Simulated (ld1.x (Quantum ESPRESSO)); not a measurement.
**O PAW: all-electron and pseudo phase curves**

| Item | Value |
| --- | --- |
| Element | O |
| Generator | ld1.x (Quantum ESPRESSO) 7.5 |
| Type | PAW |
| Functional | PBE |
| Relativity | non-relativistic |
| Frozen core | [He] |
| Valence charge | 6 |
| Reference configuration | 2s1.75 2p4.25 |
| Partial waves | 2s (bound): rcut 0.55, rcutus 0.70 bohr; 2s channel at -1.25 Ry: rcut 0.55, rcutus 0.70 bohr; 2p (bound): rcut 1.60, rcutus 2.15 bohr; 2p channel at 0.05 Ry: rcut 1.60, rcutus 2.15 bohr; 3d channel at 0.45 Ry: rcut 1.90, rcutus 2.15 bohr |
| Local potential | all-electron potential smoothed inside 1.84 bohr (lloc = -1) |
| Core correction | a·sin(br)/r model core inside 0.65 bohr |
| Augmentation charge | GAUSS, radius 0.60 bohr |

The phase is arctan(r·u′/u) with u = r·R(r), unwrapped; energies in Ry, scanned from -4 to 5 Ry. A pole is an energy at which the radial function vanishes at the test radius. The pseudo phase is shifted by a multiple of π to meet the all-electron one at the reference energy, and phase errors are pseudo minus all-electron; the curves can meet again beyond the range given. Levels narrower than the energy grid can be missing from the lists of poles.

```tsv
channel	radius (bohr)	reference energy (Ry)	poles, all-electron	poles, pseudo	unbroken range about the reference energy with phases within 0.05 rad	phase error 1 Ry above the reference energy (rad)
s	2.34	-1.77	-1.56	-1.56	the whole range	+0.000
p	2.34	-0.67	-0.39	-0.39	the whole range	-0.000
d	2.34	0.45	4.02	4.10	the whole range	+0.002
```

The ghost test of this file was not conclusive. Its overlap operator is not positive definite in a basis up to 400 Ry (lowest eigenvalue s -25.16), so the file is unfit for use: the generalised eigenproblem breaks down once the basis is large enough, and its test numbers describe a broken file.

Phases in the p channel:

| E (Ry) | all-electron | pseudo |
| --- | --- | --- |
| -4.00 | 1.353 | 1.352 |
| -3.76 | 1.345 | 1.345 |
| -3.52 | 1.337 | 1.337 |
| -3.28 | 1.327 | 1.327 |
| -3.04 | 1.316 | 1.316 |
| -2.80 | 1.304 | 1.303 |
| -2.56 | 1.288 | 1.288 |
| -2.32 | 1.270 | 1.270 |
| -2.08 | 1.246 | 1.246 |
| -1.84 | 1.214 | 1.214 |
| -1.60 | 1.168 | 1.168 |
| -1.36 | 1.090 | 1.090 |
| -1.12 | 0.920 | 0.920 |
| -0.88 | 0.279 | 0.279 |
| -0.64 | -1.168 | -1.168 |
| -0.40 | -1.561 | -1.561 |
| -0.16 | -1.700 | -1.700 |
| 0.08 | -1.781 | -1.781 |
| 0.32 | -1.847 | -1.847 |
| 0.56 | -1.911 | -1.911 |
| 0.80 | -1.982 | -1.983 |
| 1.04 | -2.073 | -2.073 |
| 1.28 | -2.197 | -2.198 |
| 1.52 | -2.384 | -2.385 |
| 1.76 | -2.678 | -2.679 |
| 2.00 | -3.111 | -3.115 |
| 2.24 | -3.587 | -3.590 |
| 2.48 | -3.945 | -3.948 |
| 2.72 | -4.173 | -4.174 |
| 2.96 | -4.317 | -4.318 |
| 3.20 | -4.414 | -4.415 |
| 3.44 | -4.484 | -4.484 |
| 3.68 | -4.537 | -4.536 |
| 3.92 | -4.578 | -4.577 |
| 4.16 | -4.612 | -4.611 |
| 4.40 | -4.640 | -4.638 |
| 4.64 | -4.665 | -4.662 |
| 4.88 | -4.686 | -4.684 |

Time and hardware: the run behind this took 0.68 s on one thread (processor not recorded).
